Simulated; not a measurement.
All-electron atom: Th68+ in [Ar] 3d4.

All-electron calculation, non-relativistic Kohn-Sham, LDA (Slater exchange, Perdew-Wang correlation), spin-unpolarised, spherical densities, point nucleus; relativity is left out, which matters for an element this heavy. Program: a radial shooting solver on a logarithmic mesh with Libxc functionals.

Energy parts (eV):
part                       energy
total                  -529084.56
kinetic                 529020.81
electron-nucleus      -1113993.51
Hartree                  61811.56
exchange-correlation     -5923.42

Orbitals (lengths in bohr, moments of r in powers of bohr; <r^-3> diverges for s and p1/2; r(max) is where P^2 peaks):
| orbital | occ. | eigenvalue (eV) | r(max) | <r^-3> | <r> | <1/r> |
|---|---|---|---|---|---|---|
| 1s | 2 | -100982.7 | 0.01116 | - | 0.01681 | 89.41 |
| 2s | 2 | -21482.31 | 0.06024 | - | 0.06995 | 21.33 |
| 2p | 6 | -20978.55 | 0.04661 | 26560 | 0.05897 | 21.34 |
| 3s | 2 | -8501.839 | 0.1585 | - | 0.1668 | 8.842 |
| 3p | 6 | -8287.207 | 0.1479 | 6734 | 0.1573 | 8.804 |
| 3d | 4 | -7924.479 | 0.1142 | 1233 | 0.1351 | 8.714 |
| 4s | 0 | -4515.529 | 0.3128 | - | 0.3095 | 4.751 |
| 4p | 0 | -4419.329 | 0.3050 | 2584 | 0.3021 | 4.720 |

The highest occupied level is 3d at -7924.5 eV. The electron density at the nucleus is 5.234e+05 e/bohr^3. Summed over all electrons, <r^2> = 0.3556 bohr^2, which gives a Langevin (diamagnetic) susceptibility term of -0.282 x 10^-6 cm^3/mol. Virial ratio -V/T = 2.00012. For comparison, the ionisation energy in NIST's Atomic Spectra Database is 8180 eV (theoretical). In exact Kohn-Sham theory the highest level is minus the ionisation energy, but local and semilocal functionals leave it too shallow, through self-interaction and a potential that decays too fast; potentials with the right tail come closer.

Beside tabulated values, note that spin-unpolarised runs miss the spin-polarisation part of the exchange energy of open shells.

The run behind this took 0.06 s (wall time) on one thread (processor not recorded).
